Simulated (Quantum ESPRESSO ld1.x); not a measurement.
Problem. These are the eigenvalues of the occupied orbitals of an atom or ion with whole-number occupations (hartree). All-electron calculation, scalar-relativistic Kohn-Sham, exchange-only LDA, spin-unpolarised, spherical densities, point nucleus. Program: ld1.x of Quantum ESPRESSO 7.5.

| orbital | eigenvalue |
|---|---|
| 1s | -3524.4205 |
| 2s | -639.9983 |
| 2p | -544.5351 |
| 3s | -157.0827 |
| 3p | -130.0128 |
| 3d | -103.6703 |
| 4s | -37.9243 |
| 4p | -29.0605 |
| 4d | -19.2033 |
| 4f | -8.4117 |
| 5s | -8.1117 |
| 5p | -5.5435 |
| 5d | -2.6952 |
| 6s | -1.8506 |
| 6d | -0.6963 |

Which element is it, and in what charge state? The configuration may be excited.

Solution. Z = 85, astatine, charge +3: At3+ in [Hg] 6d2. The list shows which subshells hold electrons but not how many an open one holds; the 1s level, -3524.4 hartree, gives Z - s = 84.0 by -(Z - s)^2/2, which with screening and relativity narrows Z to a few neighbours, and the depths of the outer levels then fix element, charge and occupations together.

Cost: the run behind this took 0.79 s of wall time on one thread of Intel Xeon at 2.6 GHz. The host was shared with other jobs.
